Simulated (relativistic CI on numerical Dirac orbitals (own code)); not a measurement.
# Inner-shell lines of Pt⁵⁵⁺

Method of calculation: Dirac-Coulomb-Breit CI, orbitals from a KLI potential per configuration, model QED, unscaled Slater integrals (own radial code, finite nucleus).

CI space (outside the closed core 1s2 2s2 3s2 3p6): 2p⁶3d⁵, 2p⁵3d⁶, 2p⁵3d⁵4s. Levels of other configurations are missing.

The table holds the strongest lines. The upper levels have an inner-shell vacancy. Auger decay, open to those above the ionisation limit, is not computed, and radiative decays to configurations outside the model are missing too. Absolute energies can be off by a few tenths of a per cent, so close lines can change order. LS names give the leading component, which can be well under half, for lower levels too. Brackets number the levels in order of energy.

```tsv
λ (Å)	Upper	Lower	A (s⁻¹)	gA (s⁻¹)
1.27598	2p⁵3d⁶ ²I°13/2 [108]	2p⁶3d⁵ ²I13/2 [15]	1.58e+15	2.22e+16
1.27553	2p⁵3d⁶ ⁴G°11/2 [106]	2p⁶3d⁵ ⁴G11/2 [12]	1.07e+15	1.29e+16
1.2754	2p⁵3d⁶ ²G°9/2 [130]	2p⁶3d⁵ ²G9/2 [25]	1.65e+15	1.65e+16
1.27444	2p⁵3d⁶ ²H°11/2 [72]	2p⁶3d⁵ ²H11/2 [4]	2.53e+15	3.03e+16
1.27418	2p⁵3d⁶ ²D°5/2 [45]	2p⁶3d⁵ ²D5/2 [1]	3.12e+15	1.87e+16
1.27366	2p⁵3d⁶ ²F°7/2 [150]	2p⁶3d⁵ ²G9/2 [32]	2.51e+15	2.01e+16
1.27348	2p⁵3d⁶ ²D°5/2 [147]	2p⁶3d⁵ ²F7/2 [29]	2.19e+15	1.31e+16
1.27331	2p⁵3d⁶ ²F°7/2 [135]	2p⁶3d⁵ ²G9/2 [25]	2.33e+15	1.87e+16
1.27323	2p⁵3d⁶ ²G°9/2 [148]	2p⁶3d⁵ ²H11/2 [30]	2.65e+15	2.65e+16
1.27293	2p⁵3d⁶ ²F°7/2 [84]	2p⁶3d⁵ ²G9/2 [6]	2.60e+15	2.08e+16
1.27281	2p⁵3d⁶ ²D°5/2 [81]	2p⁶3d⁵ ⁴G7/2 [3]	2.30e+15	1.38e+16
1.27275	2p⁵3d⁶ ²H°11/2 [123]	2p⁶3d⁵ ²I13/2 [15]	2.78e+15	3.33e+16
1.27273	2p⁵3d⁶ ²F°7/2 [120]	2p⁶3d⁵ ⁴G9/2 [14]	2.20e+15	1.76e+16
1.27266	2p⁵3d⁶ ²G°9/2 [83]	2p⁶3d⁵ ²H11/2 [4]	1.56e+15	1.56e+16
1.27221	2p⁵3d⁶ ²H°9/2 [122]	2p⁶3d⁵ ⁴G11/2 [12]	1.72e+15	1.72e+16
1.09293	2p⁵3d⁶ ²I°13/2 [166]	2p⁶3d⁵ ²I13/2 [15]	1.03e+15	1.44e+16
1.09228	2p⁵3d⁶ ⁴F°9/2 [156]	2p⁶3d⁵ ²H11/2 [4]	1.64e+15	1.64e+16
1.09154	2p⁵3d⁶ ²G°7/2 [215]	2p⁶3d⁵ ²D5/2 [37]	1.58e+15	1.26e+16
1.09131	2p⁵3d⁶ ²H°11/2 [197]	2p⁶3d⁵ ²H11/2 [30]	1.89e+15	2.27e+16
1.09112	2p⁵3d⁶ ²H°11/2 [172]	2p⁶3d⁵ ²I13/2 [15]	1.75e+15	2.10e+16
```

The calculation behind this took 0.84 s of wall time on one thread (processor not recorded).
